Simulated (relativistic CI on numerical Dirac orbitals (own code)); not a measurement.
Method of calculation: Dirac-Coulomb-Breit CI, orbitals from a KLI potential per configuration, a model potential for QED, unscaled Slater integrals (own radial code, finite nucleus).

The strongest absorption lines from the ground level of an ion, among the configurations computed and to levels below about 6750 eV (vacuum wavelength in Å, gf): 2.1765 (0.35), 2.6861 (1.3), 2.8688 (4.9), 3.0103 (3.6), 3.2983 (0.15), 3.3138 (0.29), 3.5146 (0.28), 3.7041 (0.21).

Question: Which ion is it?
A. Th LXIII
B. Cm LXVII
C. Cm LXIX
D. Hs LXXXI

Answer: C. Cm LXIX has 28 electrons and the ground level 3s²3p⁶3d¹⁰ ¹S0; the strongest line goes to 3s²3p⁶3d⁹4f ¹P°1. The pattern of lines fixes the number of electrons, and along that sequence the line energies rise steadily with the charge (about as its square where n changes within one kind of shell, about linearly where n is kept but much faster in heavy ions where fine structure, which grows about as Z⁴, sets the gap, and irregularly where shells cross), which fixes Z. Configurations outside the model, such as inner-shell arrays, can give stronger lines. At this charge energies of transitions that change n are usually good to better than 1 %, and those within a shell (Δn = 0) to a few per cent.

LS names give the leading component of a level, which can be under half, so a name can repeat, a term be missing and a line seem to break the LS rules.

Time and hardware: the calculation behind this took 1.9 s on one thread (processor not recorded).
